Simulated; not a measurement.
Task: The mean radii <r> (bohr) of the occupied orbitals of an atom or ion are listed with their occupations. Method: non-relativistic Kohn-Sham, PBE, spin-polarised, spherical densities, point nucleus; computed with a radial shooting solver on a logarithmic mesh with Libxc functionals.

| orbital | occ. | <r> |
|---|---|---|
| 1s up | 1 | 0.01739 |
| 1s down | 1 | 0.01739 |
| 2s up | 1 | 0.07287 |
| 2s down | 1 | 0.07287 |
| 2p up | 3 | 0.06150 |
| 2p down | 3 | 0.06150 |
| 3s up | 1 | 0.1796 |
| 3s down | 1 | 0.1795 |
| 3p up | 3 | 0.1704 |
| 3p down | 3 | 0.1703 |
| 3d up | 5 | 0.1477 |
| 3d down | 5 | 0.1477 |
| 4s up | 1 | 0.3514 |
| 4s down | 1 | 0.3517 |
| 4p up | 3 | 0.3467 |
| 4p down | 3 | 0.3470 |
| 4d up | 2 | 0.3331 |

Name the element and its charge. Open shells, if any, are filled with parallel spins first.

Result: Z = 87, francium, charge +49: Fr49+ in [Kr] 4d2. The 1s radius gives Z: for a bare nucleus <r> = 1.5/Z, 0.01724 bohr for Z = 87, and screening makes it slightly larger (0.01739 here). The occupations add up to 38, and the charge is Z minus that.

Run time: the calculation behind this took 0.14 s on one thread (processor not recorded).
